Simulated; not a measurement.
Values are calculated unless marked as measured or tabulated.
Polarisability of neutral helium, [He], at imaginary frequency. Level of theory: scalar-relativistic Kohn-Sham, LB94 model potential, spin-polarised, spherical densities, finite nucleus; Gaussian nuclear charge, rms radius 1.6755 fm (a radial shooting solver on a logarithmic mesh with Libxc functionals). Response by self-consistent Sternheimer equations with the Hartree and adiabatic LDA kernel, the relativistic mass of each level held fixed and spin-orbit coupling left out.

w (hartree),alpha1(iw) (bohr^3),alpha2(iw) (bohr^5)
0.00266,1.390,2.562
0.0143,1.390,2.562
0.0360,1.388,2.560
0.0697,1.382,2.553
0.118,1.369,2.534
0.186,1.338,2.494
0.280,1.278,2.414
0.413,1.171,2.263
0.605,1.001,2.006
0.892,0.7693,1.621
1.35,0.5120,1.139
2.12,0.2831,0.6596
3.59,0.1231,0.2947
6.94,0.03783,0.09131
17.5,0.006358,0.01529

Static values: alpha1 = 1.390 bohr^3 (0.2060 angstrom^3; uncoupled 1.524), alpha2 = 2.562 bohr^5, alpha3 = 11.08 bohr^7. C6 = 1.468, C8 = 14.69, triple-dipole C9 = 1.493 atomic units. One-pole (London) frequency 4 C6 / (3 alpha1^2) = 1.013 hartree, against 0.851 for minus the highest occupied eigenvalue. Recommended static value: 1.38375 bohr^3 (Schwerdtfeger and Nagle, 2023 table).

The calculation behind this took 0.08 s of wall time on one thread (processor not recorded).
